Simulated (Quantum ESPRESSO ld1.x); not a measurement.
Results of a calculation; reference values are marked as such.
Task: The aim is the mendelevium ion Md3+ in [Rn] 5f12. This ld1.x (Quantum ESPRESSO 7.5) run was made with `OMP_NUM_THREADS=1 ld1.x < ld1.in > ld1.out`. Can the result be used? Name any fault.

```
 &input
    zed=101.0,
    iswitch=1,
    rel=1,
    dft='PBESOL',
    config='[Rn] 5f12 2d1',
    verbosity='high',
    prefix='ld1',
    max_out_wfc=37,
    file_charge='ld1.rho',
 /
```

Output (excerpt):

```
     Program LD1 v.7.5 starts

 %%%%%%%%%%%%%%%%%%%%%%%%%%%%%%%%%%%%%%%%%%%%%%%%%%%%%%%%%%%%%%%%%%%%%%%%%%%%%%
     Error in routine el_config (17):
     main/angular quantum number mismatch
 %%%%%%%%%%%%%%%%%%%%%%%%%%%%%%%%%%%%%%%%%%%%%%%%%%%%%%%%%%%%%%%%%%%%%%%%%%%%%%

     stopping ...
```

Result: No (refused). The line at issue: config='[Rn] 5f12 2d1'. The program stops in el_config with "main/angular quantum number mismatch": l must be smaller than n. The sound input gives -35644.017 hartree.
